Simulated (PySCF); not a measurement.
PySCF was given this input:
```python
from pyscf import gto, scf, dft

mol = gto.M(
    atom='''
C    -0.01075350    1.11473573   -0.02456626
S     0.02206727   -0.65217465   -0.07196426
H     1.08510324    1.45795513    0.05724801
H    -0.52417287    1.45057630    0.87440843
H    -0.44420554    1.44747197   -0.81922384
''',
    basis='def2-svp',
    spin=1,
    verbose=4,
)

mf = dft.UKS(mol)
mf.xc = 'r2scan'
mf.kernel()
g = mf.nuc_grad_method()
grad = g.kernel()
```

Q: Estimate the total energy that R2SCAN/def2-SVP, gradient (PySCF) returns for this input.

A: -437.8292 Eh

Q: What dipole moment does R2SCAN/def2-SVP, gradient give?

A: 1.80 D

Q: Give the Mulliken (on the basis functions themselves) charges in atom order at the level R2SCAN/def2-SVP, gradient.

A: C1 -0.13, S2 -0.12, H3 0.11, H4 0.09, H5 0.05

Q: Predict the number of basis functions from R2SCAN/def2-SVP, gradient.

A: 47

These values belong to the state on which the SCF converged, which isn't shown to be the lowest.
